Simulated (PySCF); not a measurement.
Ligands exchanged one at a time, In F-N(CH3)2. Isolated molecules, 0 K electronic values unless said otherwise. One relaxed conformer stands for each flexible species; it need not be the lowest. Strings in code marks are SMILES.

The S1–T1 gap (TDA) from two functionals at the same geometries (CAM-B3LYP-D3(BJ)/def2-SVP), both in PySCF: PBE-D3(BJ)/def2-TZVP and TPSSh-D3(BJ)/def2-TZVP. Excitations are Tamm–Dancoff values on a coarser integration grid. The basis has no diffuse functions, so Rydberg states are missing or too high.

```tsv
species	PBE-D3(BJ)/def2-TZVP (eV)	TPSSh-D3(BJ)/def2-TZVP (eV)
0 of 3 F replaced by N(CH3)2 (`[In]([F])([F])[F]`)	0.50	0.61
1 of 3 F replaced by N(CH3)2 (`[N](C)([In]([F])[F])C` (C–N–In–F torsion 180°))	0.41	0.43
2 of 3 F replaced by N(CH3)2 (`C[N]([In]([N](C)C)[F])C` (C–N–In–F torsion 180°, F–In–N–C torsion 180°))	0.34	0.36
3 of 3 F replaced by N(CH3)2 (`C[N](C)[In]([N](C)C)[N](C)C`)	0.29	0.32
```

Over these rows, drawn at random from the members with no instability flagged (it was tested for open shells, ions and some series alone), PBE minus TPSSh-D3(BJ): mean -0.04 eV, from -0.11 eV to -0.02 eV.
